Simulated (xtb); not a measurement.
HSe, charge -1, singlet, at a GFN2-xTB geometry (a state made from the parent by changing its charge). Base run: xtb 6.7.1 with GFN1-xTB.

Here is a job for xtb.
```
$ xtb mol.xyz --gfn 1 --chrg -1 --uhf 0 --json

# file mol.xyz
2

Se    -0.00000000    -0.00000000    -0.03928507
H      0.00000000     0.00000000     1.33569224
```

Variants of this job, named by their change:

| change | ΔE vs base (eV) | SCF cycles | outcome |
|---|---|---|---|
| base | 0.00 | 6 | converged |
| charge = -1; multiplicity = 5 | - | - | not converged |
| charge = -1; multiplicity = 3 | 6.75 | 8 | converged |
| charge = -2; multiplicity = 2 | 8.60 | 9 | converged |
| charge = 1; multiplicity = 1 | 21.55 | 8 | converged |
| charge = 0; multiplicity = 2 | 5.07 | 6 | converged |
| charge = 0; multiplicity = 4 | 11.96 | 8 | converged |

All states are at the same geometry, so the differences are vertical. In GFN-xTB differences between charges lack an empirical shift and aren't ionisation energies, and spin states lack spin polarisation.
